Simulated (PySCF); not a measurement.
C4H9O3Si, charge -1, singlet, at a GFN2-xTB geometry (a state made from the parent by changing its charge) (in this run its highest filled SCF level lies above zero, so its values depend strongly on the basis, on diffuse functions most of all); R2SCAN/STO-3G in PySCF.

Input for PySCF:
```python
from pyscf import gto, scf, dft

mol = gto.M(
    atom='''
C    -1.09221404    2.40855276   -0.02645968
C    -0.15301697    1.59994404    0.43021287
Si    0.13703008   -0.19689365   -0.18910037
O     0.26102181   -0.36262006   -1.71574828
O    -1.05818605   -1.07208823    0.60135141
C    -2.31745515   -0.93698340    0.07599278
O     1.42088682   -0.72376789    0.75464765
C     2.66161359   -0.38939650    0.27825181
H    -1.25678045    3.41863791    0.34415159
H    -1.75236579    2.09878020   -0.82256150
H     0.48734008    1.98220659    1.22392089
H    -2.30756729   -1.05522346   -1.01307164
H    -2.97863322   -1.69472181    0.51391222
H    -2.73345136    0.05790872    0.29257932
H     3.42727571   -0.95585972    0.82254921
H     2.86559691    0.68471595    0.40783614
H     2.74681877   -0.60482528   -0.79190415
''',
    basis='sto-3g',
    charge=-1,
    verbose=4,
)

mf = dft.RKS(mol)
mf.xc = 'r2scan'
mf.level_shift = 0.1
mf.max_cycle = 100
mf.kernel()
mf.analyze()
```

Task: What does PySCF print? Leave out banner, timings and long lists.

Result: 
```
PySCF version 2.14.0

[INPUT] verbose = 4
[INPUT] num. atoms = 17
[INPUT] num. electrons = 72
[INPUT] charge = -1
[INPUT] spin (= nelec alpha-beta = 2S) = 0
[INPUT] symmetry False subgroup None
[INPUT] Mole.unit = angstrom
[INPUT] Symbol           X                Y                Z      unit          X                Y                Z       unit  Magmom
[...]
nuclear repulsion = 484.588438727276
number of shells = 35
number of NR pGTOs = 159
number of NR cGTOs = 53
basis = sto-3g
ecp = {}

******** <class 'pyscf.dft.rks.RKS'> ********
method = RKS
initial guess = minao
damping factor = 0
level_shift factor = 0.1
DIIS = <class 'pyscf.scf.diis.CDIIS'>
diis_start_cycle = 1
diis_space = 8
diis_damp = 0
SCF conv_tol = 1e-09
SCF conv_tol_grad = None
SCF max_cycles = 100
direct_scf = True
direct_scf_tol = 1e-13
XC library pyscf.dft.libxc version 7.1.2
    S. Lehtola, C. Steigemann, M. J. T. Oliveira, and M. A. L. Marques,  SoftwareX 7, 1–5 (2018)
XC functionals = r2scan
    J. W. Furness, A. D. Kaplan, J. Ning, J. P. Perdew, and J. Sun,  J. Phys. Chem. Lett. 11, 8208–8215 (2020)
    J. W. Furness, A. D. Kaplan, J. Ning, J. P. Perdew, and J. Sun,  J. Phys. Chem. Lett. 11, 9248–9248 (2020)
    J. W. Furness, A. D. Kaplan, J. Ning, J. P. Perdew, and J. Sun,  J. Phys. Chem. Lett. 11, 8208–8215 (2020)
    J. W. Furness, A. D. Kaplan, J. Ning, J. P. Perdew, and J. Sun,  J. Phys. Chem. Lett. 11, 9248–9248 (2020)
radial grids:
    Treutler-Ahlrichs [JCP 102, 346 (1995); DOI:10.1063/1.469408] (M4) radial grids

becke partition: Becke, JCP 88, 2547 (1988); DOI:10.1063/1.454033
pruning grids: <function nwchem_prune>
grids dens level: 3
symmetrized grids: False
atomic radii adjust function: <function treutler_atomic_radii_adjust>
small_rho_cutoff = 0
Set gradient conv threshold to 3.16228e-05
Initial guess from minao.
tot grids = 206176
init E= -665.257220113184
[...]
cycle= 1 E= -663.900687450699  delta_E= 1.36  |g|= 0.953  |ddm|= 5.27
[...]
cycle= 2 E= -661.191864376107  delta_E= 2.71  |g|= 2.62  |ddm|= 5.06
[...]
cycle= 3 E= -664.155902042035  delta_E= -2.96  |g|= 0.686  |ddm|= 3.94
[...]
cycle= 4 E= -664.293740989866  delta_E= -0.138  |g|= 0.146  |ddm|= 0.947
[...]
cycle= 5 E= -664.300389827302  delta_E= -0.00665  |g|= 0.0514  |ddm|= 0.289
[...]
cycle= 6 E= -664.301197293505  delta_E= -0.000807  |g|= 0.017  |ddm|= 0.0665
[...]
cycle= 7 E= -664.301281809691  delta_E= -8.45e-05  |g|= 0.0086  |ddm|= 0.0258
[...]
cycle= 8 E= -664.301312081221  delta_E= -3.03e-05  |g|= 0.00222  |ddm|= 0.0146
[...]
cycle= 9 E= -664.301314847094  delta_E= -2.77e-06  |g|= 0.00057  |ddm|= 0.006
[...]
cycle= 10 E= -664.301315142873  delta_E= -2.96e-07  |g|= 0.000369  |ddm|= 0.00251
[...]
cycle= 11 E= -664.301315220665  delta_E= -7.78e-08  |g|= 0.000145  |ddm|= 0.00106
[...]
cycle= 12 E= -664.301315234632  delta_E= -1.4e-08  |g|= 4.28e-05  |ddm|= 0.000464
[...]
cycle= 13 E= -664.301315236603  delta_E= -1.97e-09  |g|= 1.85e-05  |ddm|= 0.000188
[...]
cycle= 14 E= -664.301315236988  delta_E= -3.85e-10  |g|= 1.14e-05  |ddm|= 7.9e-05
[...]
Extra cycle  E= -664.301315236558  delta_E= 4.3e-10  |g|= 4.03e-05  |ddm|= 0.000145
converged SCF energy = -664.301315236558
**** SCF Summaries ****
Total Energy =                        -664.301315236558025
Nuclear Repulsion Energy =             484.588438727275729
One-electron Energy =                -1897.769276934327536
Two-electron Energy =                  748.879522970493667
Two-electron Coulomb Energy =          821.468550107472993
DFT Exchange-Correlation Energy =      -72.589027136979311
HOMO-LUMO gap [eV] =                     2.245074551968144
**** MO energy ****
[...]
 ** Mulliken pop on meta-lowdin orthogonal AOs  **
 ** Mulliken pop  **
 ** Mulliken atomic charges  **
charge of    0C =     -0.17147
charge of    1C =     -0.24503
charge of    2Si =      0.68660
charge of    3O =     -0.55294
charge of    4O =     -0.32872
charge of    5C =     -0.06153
charge of    6O =     -0.33177
charge of    7C =     -0.06028
charge of    8H =      0.00087
charge of    9H =      0.01684
charge of   10H =      0.00422
charge of   11H =      0.01277
charge of   12H =      0.00505
charge of   13H =      0.00619
charge of   14H =      0.00504
charge of   15H =     -0.00101
charge of   16H =      0.01516

WARN: System has nonzero charge -1; the dipole moment is origin-dependent.
Location of origin: [0. 0. 0.]

Dipole moment(X, Y, Z, Debye): -0.16204,  0.57482,  1.38065
```
